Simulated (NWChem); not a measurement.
Molecule: B$_{2}$H$_{6}$; SMILES of its parts B.B

Program: NWChem. The geometry was optimised at PBE0/def2-SVP. One conformer.

Diagonal of the polarisability tensor at PBE0/aug-cc-pVDZ, 1065 nm: 34.04, 41.48, 29.18 bohr³.

Question: Find the mean polarisability volume, the molar refraction, and the refractive index that an ideal gas of it would have at 273.15 K and 1 atm.

Answer: 
1. Mean: one third of the trace = 34.90 bohr³ × 0.14818 Å³/bohr³ = 5.17 Å³.
2. Molar refraction (Lorentz-Lorenz): (4π/3) N_A α = 13.0 cm³/mol.
3. Number density p/kT = 2.687 × 10⁻⁵ Å⁻³; n − 1 = 2π N α = 8.73 × 10⁻⁴.
